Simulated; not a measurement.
Values are calculated unless marked as measured or tabulated.
All-electron atom: At+ in [Hg] 6p4 (the NIST ground configuration).

Code: a radial shooting solver on a logarithmic mesh with Libxc functionals. Model: Dirac Kohn-Sham, PBE, spin-unpolarised, spherical densities, finite nucleus; open shells fill j = l - 1/2 first; Fermi nuclear charge, rms radius 5.5391 fm.

Energy parts (eV):
| part | energy |
|---|---|
| total | -623663.75 |
| kinetic | 735266.08 |
| electron-nucleus | -1585252.71 |
| Hartree | 237624.54 |
| exchange-correlation | -11301.66 |

Orbitals (lengths in bohr, moments of r in powers of bohr; r(90%) holds 90 % of the orbital's charge):
[
 {"orbital": "1s1/2", "occ.": "2", "eigenvalue (eV)": "-95679.61", "r(90%)": "0.0281", "<1/r>": "107.1"},
 {"orbital": "2s1/2", "occ.": "2", "eigenvalue (eV)": "-17337.50", "r(90%)": "0.100", "<1/r>": "26.67"},
 {"orbital": "2p1/2", "occ.": "2", "eigenvalue (eV)": "-16682.18", "r(90%)": "0.0872", "<1/r>": "26.64"},
 {"orbital": "2p3/2", "occ.": "4", "eigenvalue (eV)": "-14082.49", "r(90%)": "0.0995", "<1/r>": "20.80"},
 {"orbital": "3s1/2", "occ.": "2", "eigenvalue (eV)": "-4235.831", "r(90%)": "0.244", "<1/r>": "9.767"},
 {"orbital": "3p1/2", "occ.": "2", "eigenvalue (eV)": "-3936.923", "r(90%)": "0.235", "<1/r>": "9.680"},
 {"orbital": "3p3/2", "occ.": "4", "eigenvalue (eV)": "-3350.889", "r(90%)": "0.259", "<1/r>": "8.149"},
 {"orbital": "3d3/2", "occ.": "4", "eigenvalue (eV)": "-2860.994", "r(90%)": "0.233", "<1/r>": "8.051"},
 {"orbital": "3d5/2", "occ.": "6", "eigenvalue (eV)": "-2737.745", "r(90%)": "0.239", "<1/r>": "7.719"},
 {"orbital": "4s1/2", "occ.": "2", "eigenvalue (eV)": "-1003.838", "r(90%)": "0.521", "<1/r>": "4.162"},
 {"orbital": "4p1/2", "occ.": "2", "eigenvalue (eV)": "-872.2837", "r(90%)": "0.527", "<1/r>": "4.054"},
 {"orbital": "4p3/2", "occ.": "4", "eigenvalue (eV)": "-725.9408", "r(90%)": "0.576", "<1/r>": "3.526"},
 {"orbital": "4d3/2", "occ.": "4", "eigenvalue (eV)": "-511.9101", "r(90%)": "0.595", "<1/r>": "3.334"},
 {"orbital": "4d5/2", "occ.": "6", "eigenvalue (eV)": "-484.6158", "r(90%)": "0.610", "<1/r>": "3.218"},
 {"orbital": "4f5/2", "occ.": "6", "eigenvalue (eV)": "-205.7417", "r(90%)": "0.653", "<1/r>": "2.906"},
 {"orbital": "4f7/2", "occ.": "8", "eigenvalue (eV)": "-199.2477", "r(90%)": "0.662", "<1/r>": "2.861"},
 {"orbital": "5s1/2", "occ.": "2", "eigenvalue (eV)": "-194.0055", "r(90%)": "1.12", "<1/r>": "1.769"},
 {"orbital": "5p1/2", "occ.": "2", "eigenvalue (eV)": "-146.9638", "r(90%)": "1.20", "<1/r>": "1.651"},
 {"orbital": "5p3/2", "occ.": "4", "eigenvalue (eV)": "-117.1681", "r(90%)": "1.32", "<1/r>": "1.458"},
 {"orbital": "5d3/2", "occ.": "4", "eigenvalue (eV)": "-50.1637", "r(90%)": "1.64", "<1/r>": "1.197"},
 {"orbital": "5d5/2", "occ.": "6", "eigenvalue (eV)": "-46.2473", "r(90%)": "1.69", "<1/r>": "1.153"},
 {"orbital": "6s1/2", "occ.": "2", "eigenvalue (eV)": "-27.3380", "r(90%)": "2.78", "<1/r>": "0.6731"},
 {"orbital": "6p1/2", "occ.": "2", "eigenvalue (eV)": "-16.6165", "r(90%)": "3.35", "<1/r>": "0.5633"},
 {"orbital": "6p3/2", "occ.": "2", "eigenvalue (eV)": "-13.3033", "r(90%)": "3.80", "<1/r>": "0.4910"}
]

The highest occupied level is 6p3/2 at -13.303 eV. The density falls to 0.001 e/bohr^3 at r = 4.30 bohr. For comparison, the ionisation energy in NIST's Atomic Spectra Database is 17.88 eV (semi-empirical). In exact Kohn-Sham theory the highest level is minus the ionisation energy, but local and semilocal functionals leave it too shallow, through self-interaction and a potential that decays too fast; potentials with the right tail come closer. The electron density at the nucleus is 3.504e+06 e/bohr^3. Summed over all electrons, <r^2> = 63.27 bohr^2, which gives a Langevin (diamagnetic) susceptibility term of -50.1 x 10^-6 cm^3/mol.

Beside tabulated values, note that spin-unpolarised runs miss the spin-polarisation part of the exchange energy of open shells.

Time and hardware: the run behind this needed 0.18 s (wall time) on one thread (processor not recorded).
